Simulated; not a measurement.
Reactions of C2H5ClO (`CC(O)Cl`).

Gas-phase electronic energies from the program, PBE0-D4/def2-TZVP geometries. CCSD(T)/CBS is the MP2 limit (def2-TZVPP, def2-QZVPP) plus CCSD(T) − MP2 in def2-TZVPP, frozen cores. This one scheme is used for every species. For Br outer-core shells are correlated without core-valence functions, which leaves a few kJ/mol of doubt a bond. Scalar relativity is left out up to krypton. Each species was taken in one conformer, which may not be the lowest.

Problem. Order these by ΔE at CCSD(T)/CBS, lowest first. (Estimate.)
A. `CC(O)Cl` + `C#CO` → `C#COC(C)O` + HCl
B. `CC(O)Cl` + HBr → `OC(Cl)Br` + CH₄
C. `CC(O)Cl` + `FBF` → `CC(Cl)B(F)F` + H₂O

Solution. C (-60.3 kJ/mol), A (-7.9 kJ/mol), B (+27.1 kJ/mol).

Largest T1 diagnostic: 0.013, for `FBF`.

Wall times of runs on species here: MP2/def2-QZVPP single point (4 runs), 20 to 36 s each. They ran on 2 to 4 threads of various Arm Neoverse processors (where recorded). Some shared hosts; development build.
